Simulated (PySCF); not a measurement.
**Electric field gradients and quadrupole coupling constants**

Compound: C5H8FNSi.
Geometry (GFN2-xTB, Å), atoms numbered from 1 in this order:
```
atom  x, y, z in Å
C1    -0.6084    1.0004   -1.2974
C2    -0.3486   -0.2369   -0.4387
Si3   -1.6258   -0.3715    0.9954
C4     1.0366   -0.2103    0.1270
C5     1.4163    0.9609    0.8242
N6     1.6973    1.9219    1.3816
C7     1.8840   -1.2340    0.0114
F8     3.1101   -1.2330    0.5495
H9    -0.4907    1.9089   -0.7105
H10    0.0872    1.0444   -2.1351
H11   -1.6203    0.9767   -1.6948
H12   -0.4330   -1.1279   -1.0690
H13   -2.9455   -0.4729    0.3738
H14   -1.5255    0.8215    1.8293
H15   -1.3075   -1.5832    1.7506
H16    1.6661   -2.1560   -0.5087
```

Field gradients from the PBE0/pcSseg-1 density (PySCF, non-relativistic), principal values in atomic units, ordered |Vxx| ≤ |Vyy| ≤ |Vzz|:

| atom | Vxx | Vyy | Vzz |
| --- | --- | --- | --- |
| N6 | 0.4544 | 0.5264 | -0.9808 |

Problem. Find the asymmetry η = (Vxx − Vyy)/Vzz and the couplings χ = eQV/h (234.96 MHz × Q in barn × V in au), with Q(14N) = 0.02044 b.

Solution. 
| atom | environment | nucleus | η | χzz (MHz) | χxx (MHz) | χyy (MHz) |
| --- | --- | --- | --- | --- | --- | --- |
| N6 | nitrile nitrogen | 14N | 0.07 | -4.710 | 2.182 | 2.528 |

Problem. What is Vzz at N6 in SI units (1 au = 9.71736 × 10²¹ V/m²)?

Solution. -0.9808 au = -9.530 × 10²¹ V/m².

Problem. And the gradient at the other heavy atoms, for which no coupling is worked out here?

Solution. 
```tsv
atom	environment	Vzz (au)	η
C1	methyl carbon	0.113	0.12
C2	sp3 carbon bound to silicon	0.137	0.78
Si3	SiH3 silicon	0.223	0.27
C4	fully substituted alkene carbon	-0.180	0.12
C5	nitrile carbon	-0.374	0.02
C7	vinylic C–F carbon	-0.441	0.69
F8	vinyl fluorine	2.948	0.19
```

Were the hydrogens deuterons (Q(2H) = 0.00286 b), χzz would run from 109 kHz (H15, H13 and H14) to 212 kHz (H16).

The structure is a single GFN2-xTB conformer in the gas phase; no vibrational or solvent corrections. GFN2-xTB bond lengths can be off by several hundredths of an ångström, more for odd bonds, and the gradients follow them. With a basis this small, the couplings can be 20 % off.

The run behind these numbers computed NMR shieldings as well. On Arm Neoverse V1, one thread, no GPU, shared host, this took 30 s and 0.88 GiB of memory at its peak.
